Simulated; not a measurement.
Reactions of CH$_{7}$AlOSSi, SMILES `C[Si](O)([AlH2])S`.

Program: an electronic-structure code. Geometries: PBE0-D4/def2-TZVP. ΔE: electronic, gas phase. CCSD(T)/CBS adds triple-zeta CCSD(T) − MP2 to the extrapolated MP2 energy (def2 sets, frozen cores). This one scheme is used for every species. Functionals use def2-TZVPP. B3LYP here is the variant with VWN-RPA as its local correlation; programs differ in this. Triplets are unrestricted, without spin–orbit coupling. Each species was taken in one conformer, which may not be the lowest. Close contacts that the SMILES don't draw, and that count in the energies: S···Al 2.50 Å in `C[Si](O)([AlH2])S`; S···Al 2.49 Å in `O[SiH]([AlH2])S`.

```
                                                                reaction  CCSD(T)/CBS(def2) (kJ/mol)
                      `C[Si](O)([AlH2])S` + H₂ → `O[SiH]([AlH2])S` + CH₄                           ?
             `C[Si](O)([AlH2])S` → `[CH2]` (triplet) + `O[SiH]([AlH2])S`                           ?
             `C[Si](O)([AlH2])S` + SiH₄ → `C[Si](O)([SiH3])S` + `[AlH3]`                          10
`C[Si](O)([AlH2])S` + `N=C[SiH3]` → `[AlH2]/[N]=C\[SiH3]` + `C[SiH](O)S`                         -81
                                `C[Si](O)([AlH2])S` → `C[O][AlH][SiH2]S`                          65
                          `C[Si](O)([AlH2])S` → `[CH3][AlH2]` + `O[Si]S`                         156
```

(1) Fill in the missing values. (An estimate is asked.)

Largest T1 diagnostic: 0.015, for `[AlH2]/[N]=C\[SiH3]`.

## Answers

(1) The program gave: `C[Si](O)([AlH2])S` + H₂ → `O[SiH]([AlH2])S` + CH₄: -15.0 kJ/mol; `C[Si](O)([AlH2])S` → `[CH2]` (triplet) + `O[SiH]([AlH2])S`: +488.1 kJ/mol.

Wall-clock times of runs on species here (2 to 13 atoms): PBE0-D4/def2-TZVPP single point (14 runs), 0.05 to 5.5 s each; CCSD(T)/def2-TZVPP single point (14 runs), 0.1 s to 4.6 min each; PBE0-D4/def2-TZVP relaxation (14 runs), 0.15 s to 2.6 min each; PBE0-D4/def2-TZVP vibrational analysis (13 runs), 0.15 s to 3.9 min each. They ran on 2 to 4 threads of various AMD EPYC and Arm Neoverse processors (where recorded). Some hosts were shared, and the program was a development build.
